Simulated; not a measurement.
Values are calculated unless marked as measured or tabulated.
All-electron atom: the barium ion Ba45+ in [Ne] 3s1. Level of theory: Dirac Kohn-Sham, LDA (Slater exchange, Perdew-Wang correlation), spin-unpolarised, spherical densities, finite nucleus; Fermi nuclear charge, rms radius 4.8378 fm (a radial shooting solver on a logarithmic mesh with Libxc functionals).

Normalised radial functions P(r) = r R(r) (large component), r in bohr:

| r | 1s1/2 | 2p1/2 | 3p1/2 |
|---|---|---|---|
| 0.0008982 | 0.9136 | 0.0175 | 0.0097 |
| 0.001005 | 1.0060 | 0.0200 | 0.0111 |
| 0.001115 | 1.0995 | 0.0227 | 0.0126 |
| 0.001247 | 1.2089 | 0.0260 | 0.0144 |
| 0.001384 | 1.3193 | 0.0296 | 0.0164 |
| 0.001547 | 1.4480 | 0.0341 | 0.0189 |
| 0.001717 | 1.5772 | 0.0390 | 0.0216 |
| 0.001921 | 1.7273 | 0.0451 | 0.0250 |
| 0.002131 | 1.8771 | 0.0518 | 0.0287 |
| 0.002384 | 2.0500 | 0.0602 | 0.0334 |
| 0.002645 | 2.2216 | 0.0694 | 0.0385 |
| 0.002958 | 2.4180 | 0.0811 | 0.0449 |
| 0.003283 | 2.6111 | 0.0938 | 0.0520 |
| 0.003672 | 2.8300 | 0.1099 | 0.0609 |
| 0.004107 | 3.0594 | 0.1291 | 0.0715 |
| 0.004557 | 3.2806 | 0.1500 | 0.0830 |
| 0.005097 | 3.5258 | 0.1766 | 0.0977 |
| 0.005656 | 3.7579 | 0.2056 | 0.1137 |
| 0.006326 | 4.0097 | 0.2423 | 0.1340 |
| 0.007019 | 4.2418 | 0.2823 | 0.1560 |
| 0.007851 | 4.4855 | 0.3327 | 0.1838 |
| 0.008711 | 4.7012 | 0.3874 | 0.2138 |
| 0.009744 | 4.9162 | 0.4560 | 0.2514 |
| 0.01081 | 5.0938 | 0.5298 | 0.2917 |
| 0.01209 | 5.2538 | 0.6215 | 0.3416 |
| 0.01342 | 5.3665 | 0.7193 | 0.3946 |
| 0.01501 | 5.4413 | 0.8393 | 0.4593 |
| 0.01679 | 5.4601 | 0.9756 | 0.5322 |
| 0.01863 | 5.4210 | 1.1176 | 0.6074 |
| 0.02083 | 5.3127 | 1.2873 | 0.6961 |
| 0.02312 | 5.1474 | 1.4601 | 0.7850 |
| 0.02586 | 4.8991 | 1.6612 | 0.8862 |
| 0.02869 | 4.6055 | 1.8597 | 0.9830 |
| 0.03209 | 4.2275 | 2.0823 | 1.0868 |
| 0.03561 | 3.8282 | 2.2924 | 1.1785 |
| 0.03983 | 3.3601 | 2.5152 | 1.2662 |
| 0.0442 | 2.9053 | 2.7110 | 1.3303 |
| 0.04943 | 2.4126 | 2.8994 | 1.3718 |
| 0.05529 | 1.9370 | 3.0529 | 1.3743 |
| 0.06135 | 1.5276 | 3.1530 | 1.3319 |
| 0.06862 | 1.1362 | 3.2037 | 1.2280 |
| 0.07614 | 0.8280 | 3.1892 | 1.0695 |
| 0.08517 | 0.5602 | 3.1009 | 0.8265 |
| 0.0945 | 0.3703 | 2.9497 | 0.5333 |
| 0.1057 | 0.2229 | 2.7161 | 0.1506 |
| 0.1173 | 0.1305 | 2.4425 | -0.2540 |
| 0.1312 | 0.0680 | 2.1027 | -0.7202 |
| 0.1456 | 0.0343 | 1.7640 | -1.1530 |
| 0.1628 | 0.0149 | 1.3973 | -1.5820 |
| 0.1807 | 0.0063 | 1.0756 | -1.9103 |
| 0.2021 | 0.0022 | 0.7685 | -2.1526 |
| 0.226 | 0.0007 | 0.5156 | -2.2532 |
| 0.2508 | 0.0002 | 0.3343 | -2.2106 |
| 0.2805 | 0.0000 | 0.1944 | -2.0285 |
| 0.3113 | 0.0000 | 0.1087 | -1.7597 |
| 0.3482 | 0.0000 | 0.0529 | -1.4069 |
| 0.3863 | 0.0000 | 0.0246 | -1.0654 |
| 0.4321 | 0.0000 | 0.0096 | -0.7276 |
| 0.4794 | 0.0000 | 0.0035 | -0.4700 |
| 0.5363 | 0.0000 | 0.0011 | -0.2662 |
| 0.595 | 0.0000 | 0.0003 | -0.1421 |
| 0.6656 | 0.0000 | 0.0001 | -0.0641 |
| 0.7385 | 0.0000 | 0.0000 | -0.0271 |
| 0.826 | 0.0000 | 0.0000 | -0.0093 |

1s1/2: eigenvalue -40288 eV, 0 radial nodes, <r> = 0.0256 bohr, 90 % of the charge inside 0.0461 bohr. 2p1/2: eigenvalue -8491.3 eV, 0 radial nodes, <r> = 0.0901 bohr, 90 % of the charge inside 0.147 bohr. 3p1/2 (empty): eigenvalue -3502.4 eV, 1 radial node at r = 0.110 bohr, <r> = 0.243 bohr, 90 % of the charge inside 0.361 bohr.

The calculation behind this needed 0.05 s (wall time) on one thread (processor not recorded).
